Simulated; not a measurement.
Reaction (ligand exchange at the Si–C bond): `F[SiH](F)C[SiH3]` + `B[SiH](O)[SiH3]` → `B[SiH]([SiH3])O[SiH3]` + `C[SiH](F)F`

Gas-phase electronic energies from the program, PBE0-D4/def2-TZVP geometries. CBS: MP2 limit from def2 TZ/QZ plus the TZ coupled-cluster correction, frozen cores. Functionals use def2-TZVPP. One conformer a species, not always the lowest.

```
          level  ΔE (kcal/mol)
      r2SCAN-D4          -23.9
        PBE0-D4          -22.5
        ωB97X-V          -24.3
         B2PLYP          -25.6
           PBE0          -22.4
CCSD/def2-TZVPP          -25.2
   HF/CBS(def2)          -30.1
  MP2/CBS(def2)          -24.9
```

**Question.** What does CCSD(T)/CBS give? (Best estimate.)

**Answer.** The program gave: -24.6 kcal/mol. The listed levels differ from it by 0.7, 2.1, 0.3, -1.0, 2.2, -0.6, -5.5, -0.3 kcal/mol.

Largest T1 diagnostic among the species: 0.014.

From PBE to PBE0 (25 % exact exchange), in def2-TZVPP and without D4, ΔE moves by −1.2 kcal/mol. In def2-TZVPP, CCSD(T) changes the Hartree–Fock value by +5.0 kcal/mol (the triples alone add +0.7 kcal/mol) and MP2 changes it by +4.8 kcal/mol.

CCSD(T)/CBS has its own doubt, a few kJ/mol and more with outer-core shells, so smaller differences from it don't rank the levels.

Wall times of runs on species here (8 to 14 atoms): PBE0-D4/def2-TZVPP single point (4 runs), 3.2 to 5.5 s each on 2 to 4 threads; CCSD(T)/def2-TZVPP single point (4 runs), 13 s to 11 min each on 2 to 4 threads, plus one NVIDIA H100 GPU for one of the runs. They ran on various AMD EPYC, Arm Neoverse and Intel Xeon processors. The hosts and some GPUs were shared, so the times are rough. The program was a development build.
